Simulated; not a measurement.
Results of a calculation; reference values are marked as such.
Correlation energies from several functionals, in hartree. Species: Hs2+ [Rn] 5f14 6d5 7s1; K [Ar] 4s1; Rn3+ [Hg] 6p3; Sr [Kr] 5s2. Level of theory: non-relativistic Kohn-Sham, r2SCAN, spin-polarised, spherical densities, point nucleus; meta-GGA in the generalised Kohn-Sham scheme (a radial shooting solver on a logarithmic mesh with Libxc functionals). Every spin shell is full or empty, so the densities are truly spherical. Functionals are evaluated on that one density, not self-consistently.

functional     Hs2+         K     Rn3+       Sr
PW92        -11.559   -1.4888  -8.8248  -3.4405
Wigner      -5.6348  -0.94719  -4.4462  -1.9968
Chachiyo    -11.443   -1.4627  -8.7307  -3.3918
PBE         -6.9944  -0.73192  -5.1975  -1.8498
PBEsol      -7.7729  -0.84970  -5.8132  -2.1139
LYP         -5.8881  -0.78069  -4.5510  -1.8339
TPSS        -6.9838  -0.73466  -5.1931  -1.8542
r2SCAN      -7.0433  -0.72785  -5.2384  -1.8688

Cost: 4 timed runs behind this took 0.15 to 0.31 s of wall time each, on one thread (processor not recorded).
